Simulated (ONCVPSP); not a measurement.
# PW91 ONCV dataset for nitrogen (N), scalar-relativistic all-electron reference.

* Element: N
* Generator: ONCVPSP 4.0.1
* Type: optimised norm-conserving Vanderbilt (ONCV)
* Functional: PW91
* Relativity: scalar-relativistic
* Frozen core: [He]
* Valence charge: 5
* Reference configuration: 2s1.5 2p3.5
* Partial waves: 2s: rc 0.90 bohr, ncon 3, nbas 6, qcut 6.6 1/bohr, 2 projectors, debl 3.1 Ha; 2p: rc 1.65 bohr, ncon 5, nbas 10, qcut 9.6 1/bohr, 2 projectors, debl 2.9 Ha
* Local potential: polynomial inside 0.75 bohr (lpopt 4, dvloc0 0 Ha)
* Core correction: polynomial model core, fcfact 0.4

Q: Does the generator finish with these settings?

A: Yes, a potential is produced and its reference levels are reproduced.

Q: Estimate the cutoffs (Ha) at which the residual kinetic energy of the hardest occupied pseudo-wave falls to 1 and 0.1 mHa per electron.

A: 46 Ha and 109 Ha.

Q: Does the potential have ghost states?

A: No bound ghost flagged; no localised positive-energy state flagged.

Q: Which valence shell sets the plane-wave cutoff?

A: 2s: 46 Ha for 1 mHa per electron, against 28 Ha for 2p.

Its largest configuration-test error is +170 meV (2s2 2p1). 1 of 4 tests not solved or not reliable.

Time and hardware: the ONCVPSP run behind this needed 2.4 s of wall time on one thread (processor not recorded).
